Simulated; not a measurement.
Bk3+, 94 electrons, occupied as [Hg] 5f8 6p5 6f1 (not the ground configuration).

Calculated with a radial shooting solver on a logarithmic mesh with Libxc functionals: scalar-relativistic Kohn-Sham, LDA (Slater exchange, Perdew-Wang correlation), spin-polarised, spherical densities, point nucleus; open shells are filled with parallel spins first (spin-orbit coupling, left out, can overturn this in heavy ions).

Energy parts (Ry):
total: -64117.6885
kinetic: 77422.9940
electron-nucleus: -163966.6652
Hartree: 23433.3303
exchange-correlation: -1007.3476

Orbitals (lengths in bohr, moments of r in powers of bohr; r(max) is where P^2 peaks):
[
 {"orbital": "1s up", "occ.": "1", "eigenvalue (Ry)": "-9724.764", "<1/r>": "136.0", "r(max)": "0.007341"},
 {"orbital": "1s down", "occ.": "1", "eigenvalue (Ry)": "-9724.760", "<1/r>": "136.0", "r(max)": "0.007341"},
 {"orbital": "2s up", "occ.": "1", "eigenvalue (Ry)": "-1858.262", "<1/r>": "32.06", "r(max)": "0.04438"},
 {"orbital": "2s down", "occ.": "1", "eigenvalue (Ry)": "-1858.257", "<1/r>": "32.06", "r(max)": "0.04438"},
 {"orbital": "2p up", "occ.": "3", "eigenvalue (Ry)": "-1511.967", "<1/r>": "25.85", "r(max)": "0.03858"},
 {"orbital": "2p down", "occ.": "3", "eigenvalue (Ry)": "-1511.961", "<1/r>": "25.85", "r(max)": "0.03858"},
 {"orbital": "3s up", "occ.": "1", "eigenvalue (Ry)": "-479.0126", "<1/r>": "11.74", "r(max)": "0.1261"},
 {"orbital": "3s down", "occ.": "1", "eigenvalue (Ry)": "-478.9540", "<1/r>": "11.74", "r(max)": "0.1261"},
 {"orbital": "3p up", "occ.": "3", "eigenvalue (Ry)": "-384.1959", "<1/r>": "10.02", "r(max)": "0.1304"},
 {"orbital": "3p down", "occ.": "3", "eigenvalue (Ry)": "-384.1347", "<1/r>": "10.02", "r(max)": "0.1304"},
 {"orbital": "3d up", "occ.": "5", "eigenvalue (Ry)": "-309.0479", "<1/r>": "9.235", "r(max)": "0.1068"},
 {"orbital": "3d down", "occ.": "5", "eigenvalue (Ry)": "-308.9978", "<1/r>": "9.235", "r(max)": "0.1068"},
 {"orbital": "4s up", "occ.": "1", "eigenvalue (Ry)": "-127.6646", "<1/r>": "5.140", "r(max)": "0.2801"},
 {"orbital": "4s down", "occ.": "1", "eigenvalue (Ry)": "-127.6194", "<1/r>": "5.139", "r(max)": "0.2801"},
 {"orbital": "4p up", "occ.": "3", "eigenvalue (Ry)": "-96.78994", "<1/r>": "4.446", "r(max)": "0.3023"},
 {"orbital": "4p down", "occ.": "3", "eigenvalue (Ry)": "-96.74753", "<1/r>": "4.446", "r(max)": "0.3023"},
 {"orbital": "4d up", "occ.": "5", "eigenvalue (Ry)": "-68.22298", "<1/r>": "4.014", "r(max)": "0.3048"},
 {"orbital": "4d down", "occ.": "5", "eigenvalue (Ry)": "-68.17641", "<1/r>": "4.015", "r(max)": "0.3048"},
 {"orbital": "4f up", "occ.": "7", "eigenvalue (Ry)": "-38.76997", "<1/r>": "3.677", "r(max)": "0.2616"},
 {"orbital": "4f down", "occ.": "7", "eigenvalue (Ry)": "-38.70668", "<1/r>": "3.677", "r(max)": "0.2617"},
 {"orbital": "5s up", "occ.": "1", "eigenvalue (Ry)": "-31.14338", "<1/r>": "2.361", "r(max)": "0.5736"},
 {"orbital": "5s down", "occ.": "1", "eigenvalue (Ry)": "-30.95481", "<1/r>": "2.368", "r(max)": "0.5729"},
 {"orbital": "5p up", "occ.": "3", "eigenvalue (Ry)": "-21.34040", "<1/r>": "2.015", "r(max)": "0.6410"},
 {"orbital": "5p down", "occ.": "3", "eigenvalue (Ry)": "-21.10755", "<1/r>": "2.021", "r(max)": "0.6398"},
 {"orbital": "5d up", "occ.": "5", "eigenvalue (Ry)": "-11.72381", "<1/r>": "1.687", "r(max)": "0.7180"},
 {"orbital": "5d down", "occ.": "5", "eigenvalue (Ry)": "-11.45267", "<1/r>": "1.693", "r(max)": "0.7160"},
 {"orbital": "6s up", "occ.": "1", "eigenvalue (Ry)": "-6.70181", "<1/r>": "1.022", "r(max)": "1.200"},
 {"orbital": "6s down", "occ.": "1", "eigenvalue (Ry)": "-6.42189", "<1/r>": "1.014", "r(max)": "1.202"},
 {"orbital": "6p up", "occ.": "3", "eigenvalue (Ry)": "-4.28219", "<1/r>": "0.8161", "r(max)": "1.434"},
 {"orbital": "6p down", "occ.": "2", "eigenvalue (Ry)": "-4.05323", "<1/r>": "0.8029", "r(max)": "1.445"},
 {"orbital": "5f up", "occ.": "7", "eigenvalue (Ry)": "-2.97804", "<1/r>": "1.162", "r(max)": "0.8901"},
 {"orbital": "5f down", "occ.": "1", "eigenvalue (Ry)": "-2.69366", "<1/r>": "1.153", "r(max)": "0.8873"},
 {"orbital": "6d up", "occ.": "0", "eigenvalue (Ry)": "-2.12385", "<1/r>": "0.5688", "r(max)": "1.923"},
 {"orbital": "7s up", "occ.": "0", "eigenvalue (Ry)": "-2.04465", "<1/r>": "0.4381", "r(max)": "2.691"},
 {"orbital": "6d down", "occ.": "0", "eigenvalue (Ry)": "-1.97786", "<1/r>": "0.5519", "r(max)": "1.966"},
 {"orbital": "7s down", "occ.": "0", "eigenvalue (Ry)": "-1.93857", "<1/r>": "0.4327", "r(max)": "2.723"},
 {"orbital": "7p up", "occ.": "0", "eigenvalue (Ry)": "-1.48808", "<1/r>": "0.3488", "r(max)": "3.386"},
 {"orbital": "7p down", "occ.": "0", "eigenvalue (Ry)": "-1.39357", "<1/r>": "0.3437", "r(max)": "3.436"},
 {"orbital": "6f up", "occ.": "1", "eigenvalue (Ry)": "-0.87721", "<1/r>": "0.2832", "r(max)": "3.915"},
 {"orbital": "6f down", "occ.": "0", "eigenvalue (Ry)": "-0.80280", "<1/r>": "0.2722", "r(max)": "4.052"},
 {"orbital": "7f up", "occ.": "0", "eigenvalue (Ry)": "-0.49057", "<1/r>": "0.1752", "r(max)": "8.004"},
 {"orbital": "7f down", "occ.": "0", "eigenvalue (Ry)": "-0.46410", "<1/r>": "0.1667", "r(max)": "8.444"}
]

The highest occupied level is 6f up at -11.935 eV. The configuration is held as typed, so some empty levels lie below it. Summed over all electrons, <r^2> = 66.67 bohr^2, which gives a Langevin (diamagnetic) susceptibility term of -52.8 x 10^-6 cm^3/mol. The density falls to 0.001 e/bohr^3 at r = 4.57 bohr. Spin moment in Bohr magnetons: 8.

Run on one thread of a shared host, so times are rough (Arm Neoverse N1): 0.56 s of CPU time, 0.56 s wall, 15 iterations on 2585 mesh points.
